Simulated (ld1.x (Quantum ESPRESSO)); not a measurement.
Transferability test, TM potential for neodymium

```
Element                 : neodymium
Generator               : ld1.x (Quantum ESPRESSO) 7.5
Type                    : norm-conserving Troullier–Martins (Kleinman–Bylander form)
Functional              : PBE
Relativity              : scalar-relativistic
Frozen core             : [Kr] 4d10 4f3
Valence charge          : 11
Reference configuration : 5s2 5p6 5d1 6s2 6p0
Partial waves           : 5p (bound): rc 2.20 bohr; 5d (bound): rc 3.25 bohr; 5s (bound): rc 2.55 bohr
Local potential         : the s channel
Core correction         : none
```

Occupied shells without a wave of their own: 6s. They enter only through the test configuration that unscreens the potential.

Energies are relative to the spin-unpolarised reference configuration 5s2 5p6 5d1 6s2 6p0; without spin polarisation the order of configurations can differ from experiment. Not all tests gave a result: 1 of 7 tests not solved or not reliable. Left out of the table: 5s2 5p6 5d0 6s2 6p1 (solver errors, printed error -3.4 eV).

| valence configuration | charge | ΔE all-electron (eV) | error AE − PS (meV) |
| --- | --- | --- | --- |
| 5s2 5p6 5d1 6s1 6p0 | +1 | 6.264 | -1861 |
| 5s2 5p6 5d1 6s0 6p0 | +2 | 17.699 | -5037 |
| 5s2 5p6 5d0 6s0 6p0 | +3 | 37.197 | -6601 |
| 5s2 5p6 5d0 6s2 6p0 | +1 | 6.349 | +403 |
| 5s2 5p6 5d1 6s1 6p1 | 0 | 2.588 | -1827 |
| 5s2 5p6 5d2 6s1 6p0 | 0 | 1.150 | -1605 |

Levels in the configuration 5s2 5p6 5d1 6s1 6p0:

```csv
level,all-electron (eV),pseudo (eV)
5s,-49.765,-50.207
5p,-30.725,-31.155
5d,-8.572,-8.906
6s,-8.760,-11.192
```

These tests converged, but a pseudo level misses the all-electron one widely, so the file describes the atom poorly there or has found another state: 5s2 5p6 5d1 6s1 6p0: 6s by 2.4 eV; 5s2 5p6 5d1 6s0 6p0: empty 6s by 4.0 eV; 5s2 5p6 5d0 6s0 6p0: empty 6s by 5.4 eV (a node warning on the way); 5s2 5p6 5d0 6s2 6p0: 6s by 2.0 eV; 5s2 5p6 5d1 6s1 6p1: 6s by 2.2 eV; 5s2 5p6 5d2 6s1 6p0: 6s by 1.6 eV. The 6s level has no wave, so the channel is fitted at the deeper level alone: the likely source of the large errors.

A Bessel basis up to 400 Ry misses an occupied level by 0.03 Ry, so cutoffs and ghosts were not judged. The potential misses its own reference levels by up to 1.4 eV, so it is not fit for use.

Time and hardware: the run behind this took 2.4 s on one thread (processor not recorded).
